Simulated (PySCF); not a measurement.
Molecule: SMILES C[AsH]CCC, C4H11As.

Bonds (- single, = double, # triple, : aromatic): C1-C2, C2-C3, C3-As4, As4-C5. C1 carries H6, H7, H8; C2 carries H9, H10; C3 carries H11, H12; As4 carries H13; C5 carries H14, H15, H16.

Frames of a GFN2-xTB Langevin trajectory at 300 K; GIAO PBE0/pcSseg-1 shieldings in PySCF, gas phase, non-relativistic; equivalent atoms averaged within each frame.

δ = σ(ref) − σ, references computed at the same level: ¹³C (186.93 ppm), ¹H (31.72 ppm) against TMS; ⁷⁵As (1988.70 ppm) vs AsH3. The references are static minima.

How do the shifts (ppm) fluctuate along the trajectory?

Results:


```csv
time (fs),C3,C2,C1,C5,As4,H13,H11/H12,H9/H10,H14/H15/H16,H6/H7/H8
optimised geometry,31.3,22.5,16.6,5.0,410,3.38,1.84,1.63,1.01,1.17
250,26.2,22.0,11.9,5.9,479,4.19,2.25,2.04,1.51,0.73
425,35.6,30.2,10.6,6.1,456,4.00,1.93,2.12,0.82,0.81
625,34.8,24.0,20.6,5.1,465,4.61,1.78,1.62,0.83,1.23
800,36.4,26.6,19.3,7.7,436,3.72,2.14,2.04,1.52,0.45
1000,25.3,25.5,25.8,8.6,499,4.26,1.64,1.87,1.52,2.12
mean of frames,31.7,25.7,17.6,6.7,467,4.16,1.95,1.94,1.24,1.07
standard deviation,5.4,3.1,6.3,1.4,24,0.33,0.25,0.20,0.38,0.65
```

5 frames give an uncertainty of the mean of about the standard deviation over 2.2 at best, since frames this close in time may not be independent; classical motion lacks zero-point vibration, and the reference would need the same averaging.

Time and hardware: 6 timed runs behind this (PBE0/pcSseg-1 NMR shielding; inputs of 16 atoms) needed 13 to 20 s of wall time each (median 13 s), on one thread of AMD EPYC 9R14 (where recorded). Some hosts were shared with other jobs.
